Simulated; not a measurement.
Harmonic frequencies (cm⁻¹) at PBE0-D4/def2-TZVP from the program: 56, 104, 160, 174, 180, 276, 358, 497, 683, 693, 747, 824, 869, 892, 906, 954, 991, 1071, 1144, 1177, 1340, 1448, 1484, 1488, 1561, 2156, 2189, 2556, 3038, 3094, 3151, 3595, 3926.

Each molecule was computed in one conformer, which needn't be the lowest.

(1) Which molecule is it?
A. `B[Si](C)(N)O`
B. `CNB[SiH2]O`
C. `CB(N)O[SiH3]`
D. `N[SiH2]CBO`

## Answers

(1) B.

Wall-clock times of runs on species here: PBE0-D4/def2-TZVP vibrational analysis (4 runs), 2.8 to 4.8 min each. They ran on 4 threads of various AMD EPYC and Arm Neoverse processors (where recorded). Some shared hosts; development build.
